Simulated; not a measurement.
Start from `O[Si](O)(O)CF` and change one atom or group to get `C=CO[Si](O)(O)O`.

PBE0-D4/def2-TZVP geometries, multiplicity 1. Each molecule was computed in one conformer, which needn't be the lowest.

```tsv
property	`O[Si](O)(O)CF`
HOMO–LUMO gap (B3LYP/def2-TZVPP) / eV	8.54
LUMO energy (ωB97M-V/def2-TZVPP) / eV	2.05
size of the dipole moment (B3LYP/def2-TZVPP) / D	0.59
HOMO–LUMO gap (PBE0/def2-TZVPP) / eV	9.15
HOMO–LUMO gap (ωB97M-V/def2-TZVPP) / eV	12.95
HOMO energy (PBE0/def2-TZVPP) / eV	-8.55
```

Q: Give the same properties after the change, and the shifts. (Best estimate.)

A: Computed: 
```tsv
property	`C=CO[Si](O)(O)O`	shift
HOMO–LUMO gap (B3LYP/def2-TZVPP) / eV	6.80	-1.74
LUMO energy (ωB97M-V/def2-TZVPP) / eV	1.95	-0.10
size of the dipole moment (B3LYP/def2-TZVPP) / D	0.91	0.32
HOMO–LUMO gap (PBE0/def2-TZVPP) / eV	7.41	-1.74
HOMO–LUMO gap (ωB97M-V/def2-TZVPP) / eV	11.15	-1.80
HOMO energy (PBE0/def2-TZVPP) / eV	-6.91	1.64
```

With PBE0 the HOMO rises by 1.64 eV and the LUMO falls by 0.10 eV, so the gap narrows by about 1.74 eV. PBE moves the HOMO by 1.24 eV and ωB97M-V by 1.71 eV. Dipoles are sizes alone; their direction can turn.

B3LYP here is the variant with VWN-RPA as its local correlation; programs differ in this.

Positive LUMOs are unbound, so they and the gaps depend on the basis.

Wall times of runs on species here (11 to 13 atoms): PBE0-D4/def2-TZVPP single point (2 runs), 2.9 to 3.4 s each on 2 to 4 threads, plus one NVIDIA H100 GPU for one of the runs; PBE0-D4/def2-TZVP relaxation (2 runs), 31 to 55 s each on 2 to 4 threads, plus one NVIDIA H100 GPU for one of the runs. They ran on AMD EPYC 7R13 or Arm Neoverse V1. The hosts and some GPUs were shared, so the times are rough. The program was a development build.
